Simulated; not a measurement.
A set of 12 reactions (redistribution), with CCSD(T)/CBS values in kJ/mol:

```csv
reaction,ΔE
`CS[SiH2]O[SiH3]` + `BC(O)O` → `OC(O)[SiH3]` + `BO[SiH2]SC`,-10.3
`C[O][AlH][F]` + `[F][Ga]([Cl])[Cl]` → `[F][AlH][F]` + `C[O][Ga]([Cl])[Cl]`,-32.7
`C[SiH2][B](C)[AlH2]` + `C[NH][ZnH]` → `C[SiH2][NH][ZnH]` + `C[B](C)[AlH2]`,-176.5
`O[SiH2][SiH2]Br` + `C#CO[SiH2]F` → `C#CO[SiH2]Br` + `O[SiH2][SiH2]F`,27.9
`C[O][Al]([OH])[SH]` + `[Cl][Cd][Br]` → `C[O][Al]([OH])[Br]` + `[SH][Cd][Cl]`,-4.1
`[CH3][SnH3]` + `B[C](=C)[AlH][CH3]` → `[CH3][AlH][SnH3]` + `BC(=C)C`,-22.7
`[SiH3][GeH2][CH2]S` + `SS[SiH2]Cl` → `[SiH3][GeH2][Cl]` + `SC[SiH2]SS`,22.2
`C[O][Al]([Cl])[Cl]` + `CC[N](C)[GaH][CH3]` → `CC[N](C)[Al]([Cl])[Cl]` + `C[O][GaH][CH3]`,27.3
`[SiH3][O][Al]([SH])[Cl]` + `C[SiH](F)S` → `[F][Al]([SH])[Cl]` + `C[SiH](S)O[SiH3]`,-0.3
`B/C=C/O[SiH3]` + `BCCBr` → `BCCB` + `[SiH3]O/C=C\Br`,46.5
`[NH2][AlH][BH]F` + `O=CO[SiH2][SiH3]` → `[NH2][AlH][O][SiH2][SiH3]` + `O=CBF`,-161.8
`[SiH3][O][Al]([SH])[Cl]` + `C[SiH3]` → `[CH3][Al]([SH])[Cl]` + `[SiH3]O[SiH3]`,45.2
```

Gas-phase electronic energies from the program, PBE0-D4/def2-TZVP geometries. CCSD(T)/CBS adds triple-zeta CCSD(T) − MP2 to the extrapolated MP2 energy (def2 sets, frozen cores). This one scheme is used for every species. Double bonds are as drawn, so ΔE can hold a change between cis and trans. Functionals use def2-TZVPP. B3LYP here is the variant with VWN-RPA as its local correlation; programs differ in this. Elements past krypton have def2 core potentials. For Br, Cd, Ga, Ge, Sn outer-core shells are correlated without core-valence functions, which leaves a few kJ/mol of doubt a bond. Scalar relativity is left out up to krypton. Each species was taken in one conformer, which may not be the lowest. Close contacts that the SMILES don't draw, and that count in the energies: O···B 1.66 Å in `BC(O)O`.

Q: Give the mean, mean absolute and largest difference (level minus CCSD(T)/CBS, kJ/mol) for: PBE-D4, r2SCAN-D4, B3LYP-D4, ωB97X-V, ωB97M-V, B2PLYP, PBE, PBE0, B3LYP, HF/def2-TZVPP, CCSD/def2-TZVPP, HF/def2-QZVPP, SCS-MP2/def2-QZVPP, HF/CBS(def2). (Estimate.)

A: The calculation gave: 
```tsv
level	mean	mean absolute	largest
PBE-D4	2.0	9.0	32.7
r2SCAN-D4	1.5	5.3	14.6
B3LYP-D4	1.5	4.4	13.7
ωB97X-V	1.7	4.5	13.3
ωB97M-V	0.5	3.1	9.7
B2PLYP	0.9	3.5	10.4
PBE	2.1	9.6	33.3
PBE0	1.3	7.2	22.5
B3LYP	1.6	6.8	17.3
HF/def2-TZVPP	2.7	13.9	62.1
CCSD/def2-TZVPP	0.6	2.8	8.7
HF/def2-QZVPP	2.2	14.0	60.9
SCS-MP2/def2-QZVPP	-0.7	3.3	-9.3
HF/CBS(def2)	2.2	14.0	60.7
```

The largest T1 diagnostic in the set is 0.016, for `O=CO[SiH2][SiH3]` (customary mark 0.02).

CCSD(T)/CBS is a level of theory with its own doubt, and the functionals carry their triple-zeta basis error, so these figures describe this set and don't rank the functionals.

Wall-clock times of runs on species here (3 to 18 atoms): PBE-D4/def2-TZVPP single point (47 runs), 0.75 to 15 s each on 2 to 4 threads, plus one NVIDIA H100 GPU for 2 of the runs; B3LYP-D4/def2-TZVPP single point (47 runs), 0.9 to 17 s each on 2 to 4 threads, plus one NVIDIA H100 GPU for 2 of the runs; B97M-V/def2-TZVPP single point (35 runs), 2.5 to 23 s each on 2 to 4 threads, plus one NVIDIA H100 GPU for one of the runs; CCSD(T)/def2-QZVPP single point (3 runs), 4.2 to 28 s each on one NVIDIA H100 GPU, with 2 threads; PBE0-D4/def2-TZVP relaxation (47 runs), 2.9 s to 6.5 min each on 2 to 4 threads, plus one NVIDIA H100 GPU for 2 of the runs; PBE0-D4/def2-TZVP vibrational analysis (34 runs), 16 s to 4.3 min each on 2 to 4 threads. They ran on various AMD EPYC, Arm Neoverse and Intel Xeon processors (where recorded). Some hosts and some GPUs were shared, so the times are rough. The program was a development build.
